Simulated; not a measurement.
Reactions of CH$_{4}$BBrOSi (`B[SiH](Br)C=O`).

Calculated with an electronic-structure code (gas phase, PBE0-D4/def2-TZVP geometries, no zero-point term in ΔE). CBS: MP2 limit from def2 TZ/QZ plus the TZ coupled-cluster correction, frozen cores. This one scheme is used for every species, atoms too. For atomizations the MP2-based limit and the directly extrapolated one differ by several kJ/mol either way, and by 10 to 25 for some Ge, Se and Sn compounds, so smaller differences from it don't rank the levels. DFT in def2-TZVPP. Open shells (•) are unrestricted, without spin–orbit coupling. Spin–orbit coupling would lower the free atoms: a little for B, C, O, Si; clearly for Br. For Br, Ge outer-core shells are correlated without core-valence functions, so the limit isn't a true one: a few kJ/mol of doubt a bond, and 10 to 20 or more in all where bonds break to atoms. Scalar relativity is left out up to krypton. Each species was taken in one conformer, which may not be the lowest. Close contacts that the SMILES don't draw, and that count in the energies: Br···B 2.40 Å in `B[SiH](Br)N=C`; Br···B 2.50 Å in `B[SiH](Cl)Br`.

```tsv
reaction	ωB97M-V (eV)
`B[SiH](Br)C=O` + `C=N` → `B[SiH](Br)N=C` + `C=O`	-0.71
`B[SiH](Br)C=O` + GeH₄ → `B[SiH]([GeH3])C=O` + HBr	0.74
`B[SiH](Br)C=O` + HCl → `B[SiH](Cl)Br` + `C=O`	-1.17
`B[SiH](Br)C=O` + `O[Si](F)(F)Br` → `BO[Si](F)(F)Br` + `O=C[SiH2]Br`	-1.58
`B[SiH](Br)C=O` → B• + Br• + C• + 4 H• + O• + Si•	32.48
`B[SiH](Br)C=O` + `SC1=CC1` → `BC1=C(S)C1` + `O=C[SiH2]Br`	-0.81
`B[SiH](Br)C=O` + NH₃ → `N[SiH](Br)C=O` + BH₃	-0.86
`B[SiH](Br)C=O` + `OC(O)O` → `BOC(O)O` + `O=C[SiH2]Br`	-1.65
`B[SiH](Br)C=O` + `CCl` → `BCCl` + `O=C[SiH2]Br`	-0.23
`B[SiH](Br)C=O` + `CNC=N` → `CN(C=N)C=O` + `B[SiH2]Br`	-0.67
```

(1) Give the CCSD(T)/CBS values in the same order. (An estimate is asked.)

Largest T1 diagnostic: 0.015, for `B[SiH]([GeH3])C=O`.

Results:

(1) The program gave: -0.67, 0.70, -1.13, -1.55, 32.39, -0.77, -0.81, -1.60, -0.18, -0.65 eV.

Wall times of runs on species here (2 to 12 atoms): PBE0-D4/def2-TZVPP single point (24 runs), 0.2 to 4.9 s each; B97M-V/def2-TZVPP single point (20 runs), 0.7 to 15 s each; wB97M-V/def2-TZVPP single point (24 runs), 0.8 to 19 s each; PBE0-D4/def2-TZVP relaxation (24 runs), 0.65 s to 4.7 min each; CCSD(T)/def2-TZVPP single point (24 runs), 0.25 s to 9.6 min each; PBE0-D4/def2-TZVP vibrational analysis (20 runs), 1.5 s to 3.9 min each. They ran on 2 to 4 threads of various AMD EPYC, Arm Neoverse and Intel Xeon processors (where recorded). Some hosts were shared, and the program was a development build.
